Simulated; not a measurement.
Program: an electronic-structure code.

Input:

```yaml
crystal:
  periodic: [false, false, false]
  atoms:
    - { symbol: C, position_ang: [0.4239, -2.5627, -0.3815] }
    - { symbol: O, position_ang: [-0.1266, -1.1884, -0.386] }
    - { symbol: C, position_ang: [0.9031, -0.2194, -0.5335] }
    - { symbol: Si, position_ang: [0.4909, 1.6042, -0.5098] }
    - { symbol: O, position_ang: [-0.3219, 2.065, 0.8931] }
    - { symbol: C, position_ang: [-1.5309, 1.4436, 1.2883] }
    - { symbol: H, position_ang: [-0.4442, -3.1999, -0.2867] }
    - { symbol: H, position_ang: [0.9232, -2.7131, -1.3448] }
    - { symbol: H, position_ang: [1.0614, -2.6594, 0.4897] }
    - { symbol: H, position_ang: [1.4617, -0.4105, -1.44] }
    - { symbol: H, position_ang: [1.6382, -0.3702, 0.3211] }
    - { symbol: H, position_ang: [1.6397, 2.448, -0.6905] }
    - { symbol: H, position_ang: [-0.5576, 1.8965, -1.6511] }
    - { symbol: H, position_ang: [-1.9473, 1.9481, 2.194] }
    - { symbol: H, position_ang: [-1.353, 0.3655, 1.5614] }
    - { symbol: H, position_ang: [-2.2835, 1.53, 0.5205] }
basis:
  gaussian: { orbitals: STO-3G }
hamiltonian:
  xc: pbe
  dispersion: d4
neb:
  order_check: false
  images: 0
  f_tol: 0.03
  max_iterations: 8
  initial_path: idpp
  final_atoms:
    - { symbol: C, position_ang: [0.4239, -2.5627, -0.3815] }
    - { symbol: O, position_ang: [-0.1266, -1.1884, -0.386] }
    - { symbol: C, position_ang: [0.9031, -0.2194, -0.5335] }
    - { symbol: Si, position_ang: [0.4909, 1.6042, -0.5098] }
    - { symbol: O, position_ang: [1.86344, 2.57838, -0.60041] }
    - { symbol: C, position_ang: [2.91919, 2.46187, 0.33545] }
    - { symbol: H, position_ang: [-0.4442, -3.1999, -0.2867] }
    - { symbol: H, position_ang: [0.9232, -2.7131, -1.3448] }
    - { symbol: H, position_ang: [1.0614, -2.6594, 0.4897] }
    - { symbol: H, position_ang: [1.4617, -0.4105, -1.44] }
    - { symbol: H, position_ang: [1.6382, -0.3702, 0.3211] }
    - { symbol: H, position_ang: [-0.43303, 1.99053, -1.54009] }
    - { symbol: H, position_ang: [-0.11798, 1.96271, 0.9002] }
    - { symbol: H, position_ang: [3.68998, 3.2489, 0.14931] }
    - { symbol: H, position_ang: [3.43228, 1.4644, 0.2338] }
    - { symbol: H, position_ang: [2.56651, 2.61559, 1.34311] }
```

Launched with:

```bash
$ dft run input.yaml --threads 1 --pin off --max-ram 2048MiB --backend cpu --events-out ev --progress --plain --runs-dir out
```

Does this input run?

The program refused the input.

```
Error: invalid value for `neb.images`: must be ≥ 1; got 0
```

The PBE-D4/STO-3G path search behind this (16 atoms in its input) lasted 0.03 s of wall time on one thread of Intel Xeon Platinum 8488C (Sapphire Rapids). The host was shared, so the time is rough. The program was a development build.
